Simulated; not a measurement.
Results of a calculation; reference values are marked as such.
Exchange energies: the exact (Fock) value of the Kohn-Sham orbitals and density-functional approximations, as 100 (|E| - |E exact|)/|E exact|, negative where the magnitude is too small. Species: Mt4+ [Rn] 5f14 6d5; Pt42+ [Kr]. Level of theory: non-relativistic Kohn-Sham, exchange-only LDA, spin-polarised, spherical densities, point nucleus (a radial shooting solver on a logarithmic mesh with Libxc functionals). Every spin shell is full or empty, so the densities are truly spherical. Functionals are evaluated on that one density, not self-consistently.

functional           Mt4+     Pt42+
exact (hartree)  -568.525  -254.405
LDA                 -3.32     -4.79
B88                 +0.03     +0.06
RPBE                -0.26     -0.20
OPTX                +2.23     +1.39
SOGGA               -1.61     -2.23
B86b                -0.05     0.00
G96                 +0.46     +0.42
TPSS                -0.52     -0.33
Tao-Mo              -0.84     -0.83
MVS                 +0.01     -0.03

Cost: of two timed runs behind this, the shorter needed 0.24 s of wall time and the longer 0.49 s, on one thread (processor not recorded).
